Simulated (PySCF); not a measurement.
Worked example: the barrier

An elementary step of CH₇FOSi, singlet (SiH₃F ([F][SiH3]) + CH₄O ([CH3][OH]) → CH₆OSi ([CH3][O][SiH3]) + HF; bonds formed: Si1–O7, F2–H6; bonds broken: Si1–F2, H6–O7). “Start” is the structure reached by relaxing down from the saddle towards the reactants; PBE0-D4/def2-TZVP structures. The saddle:

```
11
angstrom
Si -0.3609 1.0811 -0.6683
F -1.3823 -0.3684 -1.5578
H 0.5430 1.0240 -1.8397
H -1.5970 1.8855 -0.7362
H 0.4787 1.8274 0.3383
H -0.9467 -0.8436 -0.4741
O -0.4292 -0.3821 0.3833
C 0.7107 -0.9529 1.0137
H 0.3694 -1.6970 1.7326
H 1.3690 -1.4176 0.2764
H 1.2452 -0.1563 1.5316
```

Program: PySCF 2.14 with density fitting (its default auxiliary sets; JK sets also for MP2 and CCSD(T)). Basis: def2-TZVPP and def2-QZVPP. Cores are frozen in the correlated methods.

Energies in eV:

| quantity | saddle | start |
| --- | --- | --- |
| Hartree–Fock, triple zeta (X = 3) | -13748.91248 | -13750.69441 |
| Hartree–Fock, quadruple zeta (X = 4) | -13749.44806 | -13751.23819 |
| MP2 correlation, X = 3 | -22.73798 | -22.11067 |
| MP2 correlation, X = 4 | -24.52958 | -23.88280 |
| CCSD(T) correlation, X = 3 | -24.53988 | -23.97511 |

(1) Work out the barrier at the basis limit: extrapolate Hartree–Fock as E(X) = E∞ + A exp(−7.88 √X) and the MP2 correlation as E(X) = E∞ + B X^−2.97 (the exponents that Neese and Valeev fitted for def2-TZVPP and QZVPP), then add CCSD(T) − MP2 in triple zeta.

The T1 diagnostic stays at or below 0.012.

Answers

(1) Each step is linear, so take the differences first (saddle − start): Hartree–Fock 1.78193 (X = 3) and 1.79013 (X = 4); MP2 correlation -0.62731 and -0.64678; CCSD(T) correlation -0.56477.
Two points give E∞ = E(4) + w [E(4) − E(3)], with w = 1/(exp(7.88 (2 − √3)) − 1) = 0.1377 for Hartree–Fock and w = 1/((4/3)^2.97 − 1) = 0.7407 for the correlation.
Hartree–Fock: 1.79013 + 0.1377 × 0.00820 = 1.7913 eV.
MP2 correlation: -0.64678 + 0.7407 × (-0.01947) = -0.6612 eV.
CCSD(T) − MP2: -0.56477 − (-0.62731) = 0.0625 eV.
Sum: 1.7913 + (-0.6612) + 0.0625 = 1.1926 eV, or 27.50 kcal/mol. Plain CCSD(T) in triple zeta gives 1.2172 eV, so the larger basis shifts the result by -0.0246 eV.

The step is the kind of ligand exchange by which a precursor binds to a hydroxyl group, or is hydrolysed, in atomic layer deposition of oxides.

Labels in which every atom is bracketed show which atoms are joined, not bond orders.

For scale, one of the runs: CCSD(T)/def2-TZVPP, 233 basis functions, launched by `OMP_NUM_THREADS=4 python run.py`. Hardware: 4 CPU threads of an Arm Neoverse V1, shared host. Wall time 16 min; peak host memory 4.5 GiB.
